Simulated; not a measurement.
Reactions of CH$_{5}$AlS$_{2}$ (`[CH3][Al]([SH])[SH]`).

Gas-phase electronic energies from the program, PBE0-D4/def2-TZVP geometries. CCSD(T)/CBS adds triple-zeta CCSD(T) − MP2 to the extrapolated MP2 energy (def2 sets, frozen cores). Small cases extrapolate CCSD(T) itself. DFT in def2-TZVPP. Open shells (•) are unrestricted, without spin–orbit coupling. For Br outer-core shells are correlated without core-valence functions, which leaves a few kJ/mol of doubt a bond. Scalar relativity is left out up to krypton. Each species was taken in one conformer, which may not be the lowest.

```tsv
reaction	r2SCAN-D4 (kJ/mol)	HF/CBS(def2) (kJ/mol)	PBE-D4 (kJ/mol)	ωB97M-V (kJ/mol)	CCSD(T)/CBS(def2) (kJ/mol)
`[CH3][Al]([SH])[SH]` + HCl → `[SH][Al]([SH])[Cl]` + CH₄	-166	-176	-157	-162	-163
`[CH3][Al]([SH])[SH]` + H₂S → `[SH][Al]([SH])[SH]` + CH₄	-114	-114	-110	-108	-112
`[CH3][Al]([SH])[SH]` → `[SH][Al][SH]`• + `[CH3]`•	330	244	344	368	360
`[CH3][Al]([SH])[SH]` + `CC(O)(O)F` → `[CH3][Al]([OH])[SH]` + `CC(O)(F)S`	4	14	3	3	-1
`[CH3][Al]([SH])[SH]` + H–F → `[F][Al]([SH])[SH]` + CH₄	-186	-203	-172	-181	-180
`[CH3][Al]([SH])[SH]` + HBr → `[SH][Al]([SH])[Br]` + CH₄	-163	-174	-155	-159	-163
`[CH3][Al]([SH])[SH]` + HBr → `[CH3][Al]([SH])[Br]` + H₂S	-51	-63	-47	-53	-53
`[CH3][Al]([SH])[SH]` + H₂ → `[SH][AlH][SH]` + CH₄	-19	-46	-18	-21	-20
`[CH3][Al]([SH])[SH]` → `[CH2]` (triplet) + `[SH][AlH][SH]`	463	328	489	486	482
`[CH3][Al]([SH])[SH]` + H₂ → `[CH3][AlH][SH]` + H₂S	103	75	100	95	100
```

Largest T1 diagnostic: 0.015, for `[SH][Al][SH]`•.

Extrapolated directly: `[CH3][Al]([SH])[SH]` → `[SH][Al][SH]`• + `[CH3]`•; `[CH3][Al]([SH])[SH]` + H₂ → `[SH][AlH][SH]` + CH₄; `[CH3][Al]([SH])[SH]` → `[CH2]` (triplet) + `[SH][AlH][SH]`; `[CH3][Al]([SH])[SH]` + H₂ → `[CH3][AlH][SH]` + H₂S.

Wall-clock times of runs on species here (2 to 10 atoms): PBE-D4/def2-TZVPP single point (20 runs), 0.1 to 3.9 s each; PBE0-D4/def2-TZVP vibrational analysis (17 runs), 0.15 s to 2.7 min each. They ran on 2 to 4 threads of various AMD EPYC, Arm Neoverse and Intel Xeon processors (where recorded). Some hosts were shared with other jobs. The program was a development build.
